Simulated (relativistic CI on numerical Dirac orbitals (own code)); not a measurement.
Radial parameters of Sg47+

Method of calculation: Dirac-Coulomb-Breit CI, KLI orbitals optimised for each configuration, model QED, unscaled Slater integrals (own radial code, finite nucleus).

Slater integrals F^k, G^k are unscaled and averaged over j, outside the closed core [Ar] 3d10; ζ comes from projecting the Hamiltonian with its Breit term on Σ l·s of the shell.

- 4s²4p⁶4d¹⁰4f¹³: ζ(4f) = 63498 cm⁻¹; <r>(4f) = 0.2616, <r^2>(4f) = 0.07818 (bohr units).
- 4s²4p⁶4d⁹4f¹⁴: ζ(4d) = 310500 cm⁻¹; <r>(4d) = 0.2785, <r^2>(4d) = 0.08894 (bohr units).
- 4s²4p⁶4d¹⁰4f¹²5s: F^2(4f,4f) = 405400, F^4(4f,4f) = 264960, F^6(4f,4f) = 194000, ζ(4f) = 64341, G^3(4f,5s) = 58398 cm⁻¹; <r>(4f) = 0.2603, <r^2>(4f) = 0.07738, <r>(5s) = 0.4565, <r^2>(5s) = 0.2329 (bohr units).

Averages of the first 10 configurations, taken without configuration mixing, which lowers the lowest level and can move excited configurations by several eV; other configurations of the list can lie among them:

| Configuration | Parity | States | Average energy above the lowest level (eV) |
| --- | --- | --- | --- |
| 4s²4p⁶4d¹⁰4f¹³ | odd | 14 | 12.0 |
| 4s²4p⁶4d⁹4f¹⁴ | even | 10 | 513.1 |
| 4s²4p⁶4d¹⁰4f¹²5s | even | 182 | 384.9 |
| 4s²4p⁶4d¹⁰4f¹¹5s² | odd | 364 | 774.1 |
| 4s²4p⁶4d¹⁰4f¹²5p | odd | 546 | 619.3 |
| 4s²4p⁵4d¹⁰4f¹⁴ | odd | 6 | 1098.5 |
| 4s²4p⁶4d¹⁰4f¹¹5s5p | even | 4368 | 1004.2 |
| 4s²4p⁶4d¹⁰4f¹²5d | even | 910 | 860.0 |
| 4s²4p⁶4d⁹4f¹³5s | odd | 280 | 882.3 |
| 4s²4p⁶4d¹⁰4f¹¹5p² | odd | 5460 | 1243.6 |

The run behind this needed 1.1 s on one thread (processor not recorded).
